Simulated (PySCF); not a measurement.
PySCF 2.14 output of an unrestricted r2SCAN0 calculation on a single atom or ion in aug-cc-pVTZ-X2C, with scalar relativity by spin-free X2C-1e:

```
SCF conv_tol = 1e-09
number electrons alpha = 45  beta = 44
    M. Bursch, H. Neugebauer, S. Ehlert, and S. Grimme.,  J. Chem. Phys. 156, 134105 (2022)
cycle= 1 E= -24978.1482050372  delta_E= -0.00519  |g|= 0.0296  |ddm|=  1.1
cycle= 2 E= -24978.1493803069  delta_E= -0.00118  |g|= 0.0209  |ddm|= 0.356
cycle= 3 E= -24978.1502099131  delta_E= -0.00083  |g|= 0.00459  |ddm|= 0.237
cycle= 4 E= -24978.1504743715  delta_E= -0.000264  |g|= 0.003  |ddm|= 0.133
cycle= 5 E= -24978.1506614738  delta_E= -0.000187  |g|= 0.0013  |ddm|= 0.132
cycle= 6 E= -24978.1507017593  delta_E= -4.03e-05  |g|= 0.000633  |ddm|= 0.0329
cycle= 7 E= -24978.1507118451  delta_E= -1.01e-05  |g|= 0.000378  |ddm|= 0.0216
cycle= 8 E= -24978.1507126135  delta_E= -7.68e-07  |g|= 0.000119  |ddm|= 0.00786
cycle= 9 E= -24978.1507127361  delta_E= -1.23e-07  |g|= 2.65e-05  |ddm|= 0.00364
cycle= 10 E= -24978.1507127426  delta_E= -6.45e-09  |g|= 7.1e-06  |ddm|= 0.000958
cycle= 11 E= -24978.1507127432  delta_E= -5.93e-10  |g|= 1.27e-06  |ddm|= 0.000252
converged SCF energy = -24978.1507127432  <S^2> = 0.78494534  2S+1 = 2.0346453
```

The run itself started from symmetry-adapted Hartree-Fock orbitals and held the occupation by maximum overlap, on a logarithmic radial grid, so the iterations belong to that start.

Question: Which element, charge and spin multiplicity is this?

Answer: Ra⁻ (radium, charge -1), multiplicity 2; the state was [Rn] 6d1 7s2, 2D determinant.

Spin-orbit coupling, absent here, splits the open shell strongly. The configuration of this anion was assumed by filling the next shell in order. It is not the known or likely ground configuration (Ca⁻, Sr⁻ and Ba⁻, for instance, bind a p electron), so these values are not the electron affinity of the element. At r2SCAN0 the highest occupied level has a positive energy, so only the finite basis holds that electron.
